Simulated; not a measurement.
Total energies of Al(OMe)3 (C3H9AlO3) from the program at PBE0-D4/def2-TZVP, gas phase (1 Eh = 27.2114 eV = 2625.5 kJ/mol). The reference geometry is relaxed at PBE0-D4/def2-SVP.

```json
{"state": "charge 0 singlet", "geometry": "reference", "energy (Eh)": "-587.61810"}
{"state": "charge 1 doublet", "geometry": "reference", "energy (Eh)": "-587.26161"}
{"state": "free Al atom (doublet)", "geometry": "–", "energy (Eh)": "-242.24894"}
{"state": "free O atom (triplet)", "geometry": "–", "energy (Eh)": "-75.01860"}
{"state": "free C atom (triplet)", "geometry": "–", "energy (Eh)": "-37.80537"}
{"state": "free H atom (doublet)", "geometry": "–", "energy (Eh)": "-0.50104"}
```

Task: Work out the vertical ionisation energy to the doublet.

Result: E(charge 1 doublet) − E(charge 0 singlet) = -587.26161 − (-587.61810) = 0.35649 Eh = 9.70 eV. For comparison, −ε of the highest occupied level is 7.87 eV at this level, 1.83 eV less.

Task: What is the binding energy per atom against free atoms?

Result: Atoms: 1 × (-242.24894) + 3 × (-75.01860) + 3 × (-37.80537) + 9 × (-0.50104) = -585.23021 Eh. Binding: -585.23021 − (-587.61810) = 2.38789 Eh = 64.98 eV, or 4.06 eV for each of 16 atoms (no zero-point energy, no counterpoise term).

Cost: of two timed runs behind this (PBE0-D4/def2-TZVP single point; inputs of 16 atoms), the shorter took 3.8 s of wall time and the longer 3.9 s, on one NVIDIA H100 GPU, with 2 threads of AMD EPYC 7R13. The hosts and some GPUs were shared, and the program was a development build.
